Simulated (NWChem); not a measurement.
```csv
,SMILES,formula,geometry optimised at
A,C=C1OCC1=O,C4H4O2,PBE0/def2-SVP
B,Oc1ccco1,C4H4O2,PBE0/def2-SVP
C,FC1(F)COC1,C3H4F2O,B3LYP/6-31G* (spherical d)
D,C1(F)(F)[C@H](C1)O,C3H4F2O,B3LYP/6-31G* (spherical d)
```

Q: Rank by dipole moment, lowest first, as NWChem gives it at B3LYP/def2-SVP. Flexible species stand in one conformer each, which need not be the lowest.

A: C (0.19 D), D (0.79 D), A (1.13 D), B (1.87 D)
